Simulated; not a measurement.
Values are calculated unless marked as measured or tabulated.
Effect of the nuclear size on neutral mendelevium, [Rn] 5f13 7s2. Level of theory: Dirac Kohn-Sham, relativistic LDA (MacDonald-Vosko exchange, VWN5 correlation), spin-unpolarised, spherical densities, finite nucleus; open shells fill j = l - 1/2 first; Fermi nuclear charge, rms radius 5.89 fm (a radial shooting solver on a logarithmic mesh with Libxc functionals). The rms radius is varied about that value; shifts are against it.

[
 {"rms radius (fm)": "5.1792", "total energy shift (eV)": "-197", "density at nucleus (e/bohr^3)": "1.426e+07", "1s1/2 shift (meV)": "-73400", "2s1/2 shift (meV)": "-13700", "5p1/2 shift (meV)": "-23.1", "6s1/2 shift (meV)": "-47.0", "6p1/2 shift (meV)": "-0.511", "7s1/2 shift (meV)": "-1.97", "7p1/2 (empty) shift (meV)": "1.30"},
 {"rms radius (fm)": "5.4443", "total energy shift (eV)": "-125", "density at nucleus (e/bohr^3)": "1.377e+07", "1s1/2 shift (meV)": "-46400", "2s1/2 shift (meV)": "-8640", "5p1/2 shift (meV)": "-14.6", "6s1/2 shift (meV)": "-29.7", "6p1/2 shift (meV)": "-0.326", "7s1/2 shift (meV)": "-1.24", "7p1/2 (empty) shift (meV)": "0.825"},
 {"rms radius (fm)": "5.8921", "total energy shift (eV)": "0", "density at nucleus (e/bohr^3)": "1.302e+07", "1s1/2 shift (meV)": "0.000", "2s1/2 shift (meV)": "0.000", "5p1/2 shift (meV)": "0.000", "6s1/2 shift (meV)": "0.000", "6p1/2 shift (meV)": "0.000", "7s1/2 shift (meV)": "0.000", "7p1/2 (empty) shift (meV)": "0.000"},
 {"rms radius (fm)": "6.4695", "total energy shift (eV)": "165", "density at nucleus (e/bohr^3)": "1.218e+07", "1s1/2 shift (meV)": "61400", "2s1/2 shift (meV)": "11400", "5p1/2 shift (meV)": "19.4", "6s1/2 shift (meV)": "39.3", "6p1/2 shift (meV)": "0.450", "7s1/2 shift (meV)": "1.64", "7p1/2 (empty) shift (meV)": "-1.09"},
 {"rms radius (fm)": "6.605", "total energy shift (eV)": "204", "density at nucleus (e/bohr^3)": "1.2e+07", "1s1/2 shift (meV)": "76100", "2s1/2 shift (meV)": "14200", "5p1/2 shift (meV)": "24.1", "6s1/2 shift (meV)": "48.7", "6p1/2 shift (meV)": "0.560", "7s1/2 shift (meV)": "2.04", "7p1/2 (empty) shift (meV)": "-1.35"}
]

Slopes of the eigenvalues against <r^2> in GHz/fm^2, as finite differences over the two radii next to the reference (eigenvalue slopes, not the field-shift constants of lines): 1s1/2 2140000, 2s1/2 397000, 5p1/2 674, 6s1/2 1370, 6p1/2 15.4, 7s1/2 57.2, 7p1/2 (empty) -37.9.

Cost: 5 timed runs behind this needed 0.26 to 0.36 s of wall time each (median 0.33 s), on one thread (processor not recorded).
